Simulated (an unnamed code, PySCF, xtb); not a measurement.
Energy difference R1 → P1 + P2, each structure at its B3LYP-D3(BJ)/def2-TZVP stationary point, reached from a drawn start (curvature not checked).
R1, Cl4H3NTi (SMILES N.[Cl][Ti]([Cl])([Cl])[Cl]) (charge 0, multiplicity 1):
```xyz
9

Ti     0.0000     0.0000    -1.0017
N      0.0000     0.0000     1.3055
H      0.4451     0.8399     1.6612
H     -0.9499    -0.0344     1.6612
H      0.5048    -0.8054     1.6613
Cl    -0.0001     0.0000    -3.2138
Cl     2.2015     0.0767    -0.6913
Cl    -1.1672     1.8682    -0.6912
Cl    -1.0342    -1.9449    -0.6912
```
P1, Cl3H2NTi (SMILES [NH2][Ti]([Cl])([Cl])[Cl]) (charge 0, multiplicity 1):
```xyz
7

Ti    -0.39282    -0.34299    -0.41589
N      0.71405     0.56775     0.75656
H      1.65817     0.86088     0.53709
H      0.43483     0.87470     1.68032
Cl     0.89788    -1.54905    -1.71881
Cl    -1.51964     1.10818    -1.63768
Cl    -1.79267    -1.51937     0.79852
```
P2, HCl (SMILES Cl) (charge 0, multiplicity 1):
```xyz
2

Cl     0.00000     0.00000     0.64101
H      0.00000     0.00000    -0.64101
```

| level | reaction energy (kcal/mol) |
|---|---|
| GFN2-xTB | 50.22 |
| HF/def2-TZVPPD | 28.37 |
| HF/def2-QZVPPD | 28.20 |
| SVWN5/def2-TZVPPD | 39.78 |
| BLYP/def2-TZVPPD | 27.21 |
| BLYP-D3(BJ)/def2-TZVPPD | 33.95 |
| BLYP-D4/def2-TZVPPD | 33.00 |
| r2SCAN/def2-TZVPPD | 35.49 |
| B3LYP-D3(BJ)/def2-TZVPPD | 34.61 |
| PBE0/def2-TZVPPD | 32.66 |
| PBE0-D3(BJ)/def2-TZVPPD | 35.45 |
| M06-2X/def2-TZVPPD | 35.21 |
| CAM-B3LYP-D3(BJ)/def2-TZVPPD | 32.84 |
| CAM-B3LYP-D4/def2-TZVPPD | 32.47 |
| wB97X-V/def2-TZVPPD | 32.91 |
| wB97M-V/def2-TZVPPD | 33.72 |
| B2PLYP-D4/def2-TZVPPD | 34.41 |
| MP2/def2-QZVPPD | 36.58 |
| CCSD(T)/def2-SVPD | 34.48 |
| MP2/CBS(def2-TZVPPD, def2-QZVPPD) + ΔCCSD(T)/def2-SVPD | 35.83 |

P less R. No zero-point or thermal terms; no spin–orbit coupling. One arrangement of each flexible species, with no search for the lowest. No counterpoise correction.

Correlated levels freeze the cores. CBS: X⁻³ extrapolation of the correlation energy, Hartree–Fock from the larger set.

Programs: unnamed code (Gaussian orbitals); PySCF for M06-2X and the D3/D4 terms; xtb for the GFN methods. All values are computed, each at the level named.

The unnamed code is an electronic-structure program.
